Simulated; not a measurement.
Reactions of CH$_{3}$AlF$_{2}$Se (`C[Se][Al]([F])[F]`).

Computed with an electronic-structure code on PBE0-D4/def2-TZVP structures; ΔE is electronic, products minus reactants. CCSD(T)/CBS adds triple-zeta CCSD(T) − MP2 to the extrapolated MP2 energy (def2 sets, frozen cores). This one scheme is used for every species, atoms too. Open shells (•) are unrestricted, without spin–orbit coupling. Spin–orbit coupling would lower the free atoms: a little for Al, C, F; clearly for Se. For As, Se outer-core shells are correlated without core-valence functions, so the limit isn't a true one: a few kJ/mol of doubt a bond, and 10 to 20 or more in all where bonds break to atoms. Scalar relativity is left out up to krypton. Each species was taken in one conformer, which may not be the lowest.

```json
{"reaction": "`C[Se][Al]([F])[F]` + H₂ → `C[SeH]` + `[F][AlH][F]`", "HF/CBS(def2) (kcal/mol)": "16.3", "CCSD(T)/CBS(def2) (kcal/mol)": "21.9"}
{"reaction": "`C[Se][Al]([F])[F]` + `CC=S` → `C[Se]CC=S` + `[F][AlH][F]`", "HF/CBS(def2) (kcal/mol)": "37.5", "CCSD(T)/CBS(def2) (kcal/mol)": "32.6"}
{"reaction": "`C[Se][Al]([F])[F]` → Al• + C• + 2 F• + 3 H• + Se•", "HF/CBS(def2) (kcal/mol)": "540.8", "CCSD(T)/CBS(def2) (kcal/mol)": "732.1"}
{"reaction": "`C[Se][Al]([F])[F]` + H₂ → `C[Se][AlH][F]` + H–F", "HF/CBS(def2) (kcal/mol)": "37.7", "CCSD(T)/CBS(def2) (kcal/mol)": "38.1"}
{"reaction": "`C[Se][Al]([F])[F]` + `CCO` → `CC[O][Al]([F])[F]` + `C[SeH]`", "HF/CBS(def2) (kcal/mol)": "-6.6", "CCSD(T)/CBS(def2) (kcal/mol)": "-3.6"}
{"reaction": "`C[Se][Al]([F])[F]` + `[SiH3][SeH]` → `C[Se][Se][SiH3]` + `[F][AlH][F]`", "HF/CBS(def2) (kcal/mol)": "23.8", "CCSD(T)/CBS(def2) (kcal/mol)": "21.6"}
{"reaction": "`C[Se][Al]([F])[F]` + `[AsH3]` → `C[Se][AsH2]` + `[F][AlH][F]`", "HF/CBS(def2) (kcal/mol)": "18.0", "CCSD(T)/CBS(def2) (kcal/mol)": "18.2"}
{"reaction": "`C[Se][Al]([F])[F]` → `[CH2]` (triplet) + `[F][Al]([F])[SeH]`", "HF/CBS(def2) (kcal/mol)": "65.8", "CCSD(T)/CBS(def2) (kcal/mol)": "101.5"}
{"reaction": "`C[Se][Al]([F])[F]` + `CC=N` → `C[Se]CC=N` + `[F][AlH][F]`", "HF/CBS(def2) (kcal/mol)": "38.5", "CCSD(T)/CBS(def2) (kcal/mol)": "34.5"}
{"reaction": "`C[Se][Al]([F])[F]` + `C#C[SeH]` → `C#C[Se]C` + `[F][Al]([F])[SeH]`", "HF/CBS(def2) (kcal/mol)": "-4.5", "CCSD(T)/CBS(def2) (kcal/mol)": "-4.5"}
```

Largest T1 diagnostic: 0.018, for Al•.

Wall times of runs on species here (2 to 12 atoms): PBE0-D4/def2-TZVP relaxation (20 runs), 0.15 to 55 s each; PBE0-D4/def2-TZVP vibrational analysis (18 runs), 0.15 s to 3 min each. They ran on 2 to 4 threads of various AMD EPYC, Arm Neoverse and Intel Xeon processors (where recorded). Some hosts were shared, and the program was a development build.
